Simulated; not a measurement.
`OB/[C]([AlH2])=C\Cl` + H₂ → `[AlH2]/[CH]=C/Cl` + `BO`  (hydrogenolysis of a C–B bond)

Calculated with an electronic-structure code (gas phase, PBE0-D4/def2-TZVP geometries, no zero-point term in ΔE). CBS: MP2 limit from def2 TZ/QZ plus the TZ coupled-cluster correction, frozen cores. This one scheme is used for every species. Double bonds are as drawn, so ΔE can hold a change between cis and trans. Functionals use def2-TZVPP. B3LYP here is the variant with VWN-RPA as its local correlation; programs differ in this. Each species was taken in one conformer, which may not be the lowest.

CCSD(T)/CBS gives +4.8 kJ/mol.

(1) Another level gave +1.8 kJ/mol. Which?
A. HF/def2-TZVPP
B. SCS-MP2/def2-TZVPP
C. B3LYP/def2-TZVPP
D. r2SCAN/def2-TZVPP

Largest T1 diagnostic among the species: 0.014.

Answers

(1) B. SCS-MP2/def2-TZVPP 1.8, r2SCAN 9.2, HF/def2-TZVPP -23.6, B3LYP -6.8 kJ/mol.

In def2-TZVPP, CCSD(T) changes the Hartree–Fock value by +27.3 kJ/mol (the triples alone add +6.0 kJ/mol) and MP2 changes it by +34.0 kJ/mol. The D4 term adds +12.3 kJ/mol with B3LYP and +6.9 kJ/mol with PBE0; it sums over pairs of atoms, weighted by their polarisabilities, and B3LYP, whose exchange is more repulsive, gets the larger term.

CCSD(T)/CBS has its own doubt, a few kJ/mol and more with outer-core shells, so smaller differences from it don't rank the levels.

Wall times of runs on species here (2 to 11 atoms): PBE0-D4/def2-TZVPP single point (4 runs), 0.05 to 4.1 s each; CCSD(T)/def2-TZVPP single point (4 runs), 0.1 s to 4.1 min each. They ran on 2 to 4 threads of Arm Neoverse V2 (where recorded). Some hosts were shared with other jobs. The program was a development build.
